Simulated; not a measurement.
Input (B3LYP-D3(BJ)/def2-TZVP):

Input:
```yaml
crystal:
  periodic: [false, false, false]
  atoms:
    - {symbol: B, position_ang: [-0.71712988, 0.18038264, -0.01457219]}
    - {symbol: N, position_ang: [0.82242427, -0.08913736, 0.01724131]}
    - {symbol: H, position_ang: [-1.32915222, -0.67161701, -0.61641531]}
    - {symbol: H, position_ang: [-0.95921636, 1.28734225, -0.31398002]}
    - {symbol: H, position_ang: [-1.27670141, -0.26862842, 0.95906165]}
    - {symbol: H, position_ang: [1.06958512, -1.05024847, 0.26508750]}
    - {symbol: H, position_ang: [1.27368822, 0.53965883, 0.68899934]}
    - {symbol: H, position_ang: [1.23523925, 0.12239029, -0.89649118]}
basis:
  gaussian:
    orbitals: def2-TZVP
hamiltonian:
  xc: b3lyp
  dispersion: d3bj
total_charge: 1
magnetization: {spin_polarized: true, initial_magnetization: 1}
relax: {f_tol: 0.002, max_steps: 150}
```

Output:

```
WARN dft: RAYON_NUM_THREADS=1 ignored (pool sized by the plan → 1); use --threads N
Functional definition: B3LYP
integrals: 0.02 GiB planned
588 factors; their error is unknown
mean field: 0.28 GiB planned
mean field evaluation 1: about -2243.1764 eV, gradient 5.8e1 eV
mean field evaluation 2: about -2234.8653 eV, gradient 6.9e1 eV
mean field evaluation 4: about -2255.8811 eV, gradient 2.2e0 eV
mean field evaluation 8: about -2255.9067 eV, gradient 5.1e-2 eV
mean field evaluation 16: about -2255.8968 eV, gradient 4.0e-4 eV
mean field -2255.89678588 eV, -82.9026777792 hartree, gradient 5.7e-5 eV, S^2 0.754010; 0 other end points of the search recorded, 0 dependent functions left out
the calculation of the forces begins
reference -2255.89699586 eV, -82.9026854961 hartree; 9, 8 occupied and 89, 90 virtual orbitals, 588 factors
relax step   1: F+E_penalty+E_count = -2256.04992320 eV  Δ(F+E_penalty+E_count) = +0.000e0 eV  max|allowed force component| = 2.366e0 eV/Å  Δτ_max = 0.0000 Å  (30 SCF iters, accepted)
these checks for a lower state are left out or cut short: starts, cluster_reference, orbital_swaps, neighbouring_geometries, increment
integrals: 0.02 GiB planned
588 factors; their error is unknown
mean field: 0.28 GiB planned
mean field -2256.28210159 eV, -82.9168378706 hartree, gradient 1.8e-5 eV, S^2 0.752732; 0 other end points of the search recorded, 0 dependent functions left out
the calculation of the forces begins
reference -2256.28231664 eV, -82.9168457733 hartree; 9, 8 occupied and 89, 90 virtual orbitals, 588 factors
relax step   2: F+E_penalty+E_count = -2256.43457339 eV  Δ(F+E_penalty+E_count) = -3.847e-1 eV  max|allowed force component| = 3.697e-1 eV/Å  Δτ_max = 0.1847 Å  (31 SCF iters, accepted)
these checks for a lower state are left out or cut short: starts, cluster_reference, orbital_swaps, neighbouring_geometries, increment
integrals: 0.02 GiB planned
588 factors; their error is unknown
mean field: 0.28 GiB planned
mean field evaluation 32: about -2256.3081 eV, gradient 1.4e-5 eV
mean field -2256.30814371 eV, -82.9177949008 hartree, gradient 1.4e-5 eV, S^2 0.752302; 0 other end points of the search recorded, 0 dependent functions left out
the calculation of the forces begins
reference -2256.30835948 eV, -82.9178028300 hartree; 9, 8 occupied and 89, 90 virtual orbitals, 588 factors
relax step   3: F+E_penalty+E_count = -2256.46058706 eV  Δ(F+E_penalty+E_count) = -2.601e-2 eV  max|allowed force component| = 1.663e-1 eV/Å  Δτ_max = 0.1103 Å  (30 SCF iters, accepted)
these checks for a lower state are left out or cut short: starts, cluster_reference, orbital_swaps, neighbouring_geometries, increment
integrals: 0.02 GiB planned
588 factors; their error is unknown
mean field: 0.28 GiB planned
mean field -2256.29378005 eV, -82.9172670459 hartree, gradient 1.7e-5 eV, S^2 0.752299; 0 other end points of the search recorded, 0 dependent functions left out
the calculation of the forces begins
reference -2256.29399504 eV, -82.9172749469 hartree; 9, 8 occupied and 89, 90 virtual orbitals, 588 factors
relax step   4: F+E_penalty+E_count = -2256.44709831 eV  Δ(F+E_penalty+E_count) = +1.349e-2 eV  max|allowed force component| = 6.745e-1 eV/Å  Δτ_max = 0.0659 Å  (31 SCF iters, rejected (line search))
these checks for a lower state are left out or cut short: starts, cluster_reference, orbital_swaps, neighbouring_geometries, increment
integrals: 0.02 GiB planned
588 factors; their error is unknown
mean field: 0.28 GiB planned
mean field -2256.31491415 eV, -82.9180437099 hartree, gradient 1.5e-5 eV, S^2 0.752342; 0 other end points of the search recorded, 0 dependent functions left out
the calculation of the forces begins
reference -2256.31512945 eV, -82.9180516221 hartree; 9, 8 occupied and 89, 90 virtual orbitals, 588 factors
relax step   5: F+E_penalty+E_count = -2256.46739208 eV  Δ(F+E_penalty+E_count) = -6.805e-3 eV  max|allowed force component| = 4.800e-2 eV/Å  Δτ_max = 0.0300 Å  (31 SCF iters, accepted)
these checks for a lower state are left out or cut short: starts, cluster_reference, orbital_swaps, neighbouring_geometries, increment
integrals: 0.02 GiB planned
588 factors; their error is unknown
mean field: 0.28 GiB planned
mean field -2256.31503056 eV, -82.9180479880 hartree, gradient 1.6e-5 eV, S^2 0.752349; 0 other end points of the search recorded, 0 dependent functions left out
the calculation of the forces begins
reference -2256.31524574 eV, -82.9180558957 hartree; 9, 8 occupied and 89, 90 virtual orbitals, 588 factors
relax step   6: F+E_penalty+E_count = -2256.46749428 eV  Δ(F+E_penalty+E_count) = -1.022e-4 eV  max|allowed force component| = 1.959e-2 eV/Å  Δτ_max = 0.0045 Å  (25 SCF iters, accepted)
these checks for a lower state are left out or cut short: starts, cluster_reference, orbital_swaps, neighbouring_geometries, increment
integrals: 0.02 GiB planned
588 factors; their error is unknown
mean field: 0.28 GiB planned
mean field -2256.31507986 eV, -82.9180497995 hartree, gradient 1.8e-5 eV, S^2 0.752351; 0 other end points of the search recorded, 0 dependent functions left out
the calculation of the forces begins
reference -2256.31529505 eV, -82.9180577077 hartree; 9, 8 occupied and 89, 90 virtual orbitals, 588 factors
relax step   7: F+E_penalty+E_count = -2256.46754460 eV  Δ(F+E_penalty+E_count) = -5.032e-5 eV  max|allowed force component| = 3.650e-3 eV/Å  Δτ_max = 0.0031 Å  (23 SCF iters, accepted)
these checks for a lower state are left out or cut short: starts, cluster_reference, orbital_swaps, neighbouring_geometries, increment
integrals: 0.02 GiB planned
588 factors; their error is unknown
mean field: 0.28 GiB planned
mean field -2256.31508265 eV, -82.9180499021 hartree, gradient 8.9e-5 eV, S^2 0.752351; 0 other end points of the search recorded, 0 dependent functions left out
the calculation of the forces begins
reference -2256.31529784 eV, -82.9180578101 hartree; 9, 8 occupied and 89, 90 virtual orbitals, 588 factors
relax step   8: F+E_penalty+E_count = -2256.46754668 eV  Δ(F+E_penalty+E_count) = -2.082e-6 eV  max|allowed force component| = 1.434e-3 eV/Å  Δτ_max = 0.0006 Å  (21 SCF iters, accepted)
integrals: 0.02 GiB planned
588 factors; their error is unknown
mean field: 0.28 GiB planned
mean field evaluation 64: about -2256.3256 eV, gradient 2.1e-1 eV
mean field -2256.31508265 eV, -82.9180499021 hartree, gradient 8.9e-5 eV, S^2 0.752351; 1 other end points of the search recorded, 0 dependent functions left out
the calculation of the forces begins
reference -2256.31529784 eV, -82.9180578101 hartree; 9, 8 occupied and 89, 90 virtual orbitals, 588 factors
Total energy: -2256.46776187 eV, -82.9236607599 hartree
Atom 0 at    -0.664855     0.272716    -0.043347 Å, force    -0.000286    -0.001434    -0.000196 eV/Å
Atom 1 at     0.850127    -0.072705     0.011895 Å, force    -0.000942    -0.000059     0.000520 eV/Å
Atom 2 at    -1.399907    -0.709352    -0.374434 Å, force     0.000284     0.000398     0.000190 eV/Å
Atom 3 at    -0.988292     1.364342    -0.326476 Å, force     0.000253     0.000306     0.000146 eV/Å
Atom 4 at    -1.372224    -0.405827     0.765065 Å, force     0.000207     0.000379    -0.000291 eV/Å
Atom 5 at     1.065059    -1.040279     0.264124 Å, force     0.000132     0.000039    -0.000052 eV/Å
Atom 6 at     1.333491     0.530772     0.686007 Å, force     0.000257     0.000223     0.000055 eV/Å
Atom 7 at     1.295338     0.110475    -0.893903 Å, force     0.000096     0.000147    -0.000371 eV/Å
Dipole moment:     0.313876    -0.284253     0.068133 e Å
```
